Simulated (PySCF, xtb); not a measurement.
Al(H)2(F)(OMe2) (C₂H₈AlFO), SMILES COC.[F][AlH2] (of its parts, which are bonded in the computed structure), neutral, multiplicity 1.

GFN2-xTB in xtb 6.7.1 at its own geometry gives an orbital gap of 6.85 eV and a dipole moment of 6.02 D.

Geometry: ωB97X-D3(BJ)/def2-SVP. The structure was generated by enumeration; whether it is a known compound was not checked.

**Question.** What does PBE/def2-TZVP (PySCF) give? (Estimate from the structure and the level; the computed values follow.)

**Answer.** gap 5.70 eV (levels -6.23 and -0.53 eV), dipole 5.34 D.
